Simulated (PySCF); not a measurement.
B(H)3(PH3) (BH6P), SMILES B.P (of its parts, which are bonded in the computed structure), neutral, multiplicity 1.

The structure is a stationary point at B3LYP-D3(BJ)/def2-TZVP. The isomer is the one that the SMILES or the coordinates give; other isomers of the formula were not compared.

Two levels are set side by side: PBE/def2-TZVPD (PySCF) and CAM-B3LYP/def2-TZVPD (PySCF). Same geometry, gas phase. Differences are taken from unrounded values.

```
quantity                     CAM-B3LYP
---------------------------  ---------
orbital gap (eV)                 10.42
highest occupied level (eV)     -10.04
lowest empty level (eV)           0.37
dipole moment (D)                 4.09
mean polarisability (bohr³)       47.3
```

Question: What does PBE give, and how far is it from CAM-B3LYP? (Estimate from the structure and the level; the computed values follow.)

Answer: 
```tsv
quantity	PBE	PBE minus CAM-B3LYP
orbital gap (eV)	6.45	-3.96
highest occupied level (eV)	-7.30	2.74
lowest empty level (eV)	-0.85	-1.22
dipole moment (D)	3.82	-0.27
mean polarisability (bohr³)	49.6	2.3
```

PBE's occupied levels lie high since its potential decays too fast outside the molecule; exact exchange lowers them and widens the gap. PBE's more diffuse valence density responds more strongly to a field. Differences between two approximate levels are no errors against the true value.

Rough cost on one machine, each run with all the roots and properties that it gave: CAM-B3LYP against PBE within a factor of 2.
